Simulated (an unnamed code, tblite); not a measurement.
Removing and adding an electron: RuCp(CO)2 (C₇H₅O₂Ru). Charge 0, multiplicity 2. Geometry: PBE-D4/def2-SVP. The unnamed code, gas phase; energy differences of separate SCF runs; the oxidised species is a singlet (the triplet lies 0.86 eV higher at PBE0-D4/def2-TZVP); the reduced species is a singlet (the triplet lies 2.13 eV higher at PBE0-D4/def2-TZVP).

Cartesian coordinates in Å:
```
Ru 0.5545 -0.6712 -0.1951
C -0.4695 1.1402 -1.1159
C 0.6234 1.6348 -0.3318
C 0.4089 1.2412 1.0295
C -0.8502 0.5335 1.0973
C -1.3919 0.4713 -0.2258
H -0.6055 1.2820 -2.1946
H 1.4919 2.1858 -0.7135
H 1.0622 1.4737 1.8788
H -1.3154 0.1301 2.0045
H -2.3456 0.0117 -0.5114
C 0.1938 -2.0205 -1.4332
O -0.1062 -2.8466 -2.2016
C 1.2020 -1.9064 1.0450
O 1.5476 -2.6594 1.8677
```

In the def2 sets Ru takes a core potential; there is no spin–orbit coupling. The xTB rows come from tblite.

(1) Estimate orbital energies and vertical ionisation energies and electron affinities at: GFN1-xTB; GFN2-xTB; PBE-D4/def2-TZVP; r2SCAN-D4/def2-TZVP; PBE0-D4/def2-TZVP.

Results:

(1) 
| level | −HOMO (eV) | vertical IE (eV) | −LUMO (eV) | vertical EA (eV) | HOMO–LUMO gap (eV) | IE − EA (eV) | remarks |
| --- | --- | --- | --- | --- | --- | --- | --- |
| GFN1-xTB | – | 13.23 | – | 7.64 | – | 5.59 | – |
| GFN2-xTB | – | 12.58 | – | 6.57 | – | 6.01 | – |
| PBE-D4/def2-TZVP | 4.77 | 7.29 | 3.94 | 1.50 | 0.83 | 5.79 | HOMO above zero (-1 singlet) |
| r2SCAN-D4/def2-TZVP | 5.07 | 7.39 | 3.66 | 1.40 | 1.40 | 6.00 | HOMO above zero (-1 singlet) |
| PBE0-D4/def2-TZVP | 5.80 | 7.40 | 2.80 | 1.38 | 3.00 | 6.03 | HOMO above zero (-1 singlet) |

   A HOMO above zero means that the electron is unbound at that level or that self-interaction error raises the level; the energy of removing that electron tells which. HOMO and LUMO are the levels of the spin that leaves or enters (xTB has no such levels and no spin-polarisation term). Other spin states of the ions may lie lower, which would lower the ionisation energy or raise the affinity. Raw xTB energy differences between charge states are shifted by several eV; the methods need an empirical correction for them. Sets without diffuse functions give affinities that are too small.

Wall times with 15 atoms in the input: PBE-D4/def2-TZVP single point in the unnamed code (3 runs), 6 to 13 s each on 4 threads; PBE0-D4/def2-TZVP single point in the unnamed code (3 runs), 11 to 36 s each on 4 threads; r2SCAN-D4/def2-TZVP single point in the unnamed code (3 runs), 13 to 32 s each on 4 threads. They ran on Arm Neoverse V2. Each time covers all that its run computed. The hosts were shared, so the times are rough. The unnamed code was a development build.
